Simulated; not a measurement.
All-electron atom: Lv in [Rn] 5f14 6d10 7s1.75 7p4.25 (fractional occupations, a model configuration). All-electron calculation, scalar-relativistic Kohn-Sham, PBE, spin-unpolarised, spherical densities, finite nucleus; Fermi nuclear charge, rms radius 6.12 fm (estimated from 0.836 A^(1/3) + 0.57 fm). Program: a radial shooting solver on a logarithmic mesh with Libxc functionals.

Local quantities along the radius. ELF = 1/(1 + alpha^2) is the electron localisation function; alpha = (tau - tau_W)/tau_unif compares the Pauli kinetic energy density with that of the uniform gas; s = |grad rho|/(2 (3 pi^2)^(1/3) rho^(4/3)) is the reduced gradient; r v_xc is r times the local exchange-correlation potential (hartree bohr). tau is taken from the large components.

r (bohr),ELF,alpha,s,r v_xc
0.0005084,1.000,0.009816,1.286,-0.1763
0.0007001,1.000,0.01260,1.115,-0.1989
0.0009642,1.000,0.01680,0.9799,-0.2269
0.001317,0.999,0.02327,0.8814,-0.2604
0.001814,0.999,0.03449,0.8126,-0.3010
0.002498,0.997,0.05523,0.7751,-0.3463
0.00344,0.991,0.09767,0.7681,-0.3932
0.004738,0.964,0.1943,0.7883,-0.4364
0.006524,0.843,0.4308,0.8153,-0.4701
0.008913,0.538,0.9275,0.7751,-0.4930
0.01227,0.334,1.413,0.5543,-0.5181
0.0169,0.466,1.071,0.3175,-0.6180
0.02328,0.715,0.6313,0.3102,-0.7723
0.03206,0.729,0.6098,0.4292,-0.8700
0.04415,0.442,1.124,0.4640,-0.8785
0.0608,0.408,1.205,0.2239,-0.9682
0.08306,0.680,0.6860,0.2515,-1.205
0.1144,0.520,0.9600,0.4126,-1.224
0.1575,0.397,1.234,0.1917,-1.264
0.2169,0.698,0.6581,0.2816,-1.535
0.2987,0.409,1.203,0.5064,-1.353
0.4114,0.480,1.042,0.1915,-1.413
0.562,0.622,0.7801,0.3669,-1.547
0.774,0.433,1.143,0.4602,-1.379
1.066,0.551,0.9029,0.4593,-1.340
1.468,0.511,0.9789,0.6259,-1.216
2.021,0.420,1.174,0.7603,-1.048
2.784,0.478,1.045,0.9088,-0.9295
3.803,0.482,1.036,1.392,-0.7724
5.237,0.228,1.838,2.785,-0.5408
7.212,0.024,6.344,7.256,-0.3727
9.932,0.000,47.00,27.10,-0.1515

On this mesh the ELF has minima near r = 0.012, 0.052, 0.13, 0.35, 0.77, 2.0 bohr, which separate the shells, and maxima near 0.027 (0.76), 0.083 (0.68), 0.22 (0.70), 0.48 (0.64), 1.3 (0.56), 3.3 (0.51).

Self-consistent cycle (total energy in hartree, residual of the potential): 1: -51649.24441, 2e+01; 2: -51651.22369, 1e+01; 3: -51646.22406, 2e+00; 4: -51645.03162, 2e-01; 5: -51645.01342, 2e-02; 6: -51645.02290, 3e-03; 7: -51645.02341, 4e-04; 8: -51645.02351, 3e-04; 9: -51645.02350, 1e-04; 10: -51645.02351, 2e-05; 11: -51645.02351, 8e-07; 12: -51645.02351, 4e-08; 13: -51645.02351, 2e-08.

Timing: the calculation behind this took 0.2 s on one thread of Intel Xeon Platinum 8375C. The host was shared with other jobs.
